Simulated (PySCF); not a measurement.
Al2(mu-OH)2(H)4 (Al2H6O2), SMILES [OH][AlH2].[OH][AlH2] (of the two monomers; the molecule is their bridged dimer), neutral, multiplicity 1.

Geometry: PBE-D3(BJ)/def2-SVP. The geometry has at least one imaginary mode, so it is a saddle point at that level. The isomer is the one that the SMILES or the coordinates give; other isomers of the formula were not compared.

Level of theory: PySCF with PBE-D3(BJ)/def2-SVP.

Frequencies are harmonic and unscaled.

Computed vibrational spectrum:
| mode | ν (cm⁻¹) | IR (km/mol) | moving atoms (share of kinetic energy) |
|---|---|---|---|
| 1 | 269i | 0.0 | H 92 % |
| 2 | 64 | 50.7 | H 45 %, O 44 %, Al 11 % |
| 3 | 165 | 145.7 | H 82 %, Al 11 % |
| 4 | 369 | 0.0 | Al 72 %, O 19 %, H 9 % |
| 5 | 386 | 0.0 | H 100 % |
| 6 | 438 | 0.0 | H 80 %, O 20 % |
| 7 | 468 | 0.0 | O 50 %, Al 38 %, H 11 % |
| 8 | 504 | 6.1 | O 50 %, H 32 %, Al 19 % |
| 9 | 510 | 0.0 | H 85 %, Al 15 % |
| 10 | 579 | 233.7 | H 72 %, Al 14 %, O 14 % |
| 11 | 580 | 138.9 | O 45 %, Al 34 %, H 21 % |
| 12 | 618 | 0.0 | H 92 % |
| 13 | 624 | 0.0 | O 75 %, Al 19 % |
| 14 | 745 | 556.5 | H 68 %, Al 23 %, O 10 % |
| 15 | 754 | 313.5 | H 95 % |
| 16 | 784 | 0.0 | H 93 % |
| 17 | 823 | 0.0 | H 81 %, O 17 % |
| 18 | 847 | 553.4 | H 78 %, O 18 % |
| 19 | 1870 | 243.1 | H 99 % |
| 20 | 1871 | 0.0 | H 95 % |
| 21 | 1875 | 586.2 | H 95 % |
| 22 | 1880 | 0.0 | H 98 % |
| 23 | 3830 | 0.0 | H 94 % |
| 24 | 3833 | 289.9 | H 94 % |
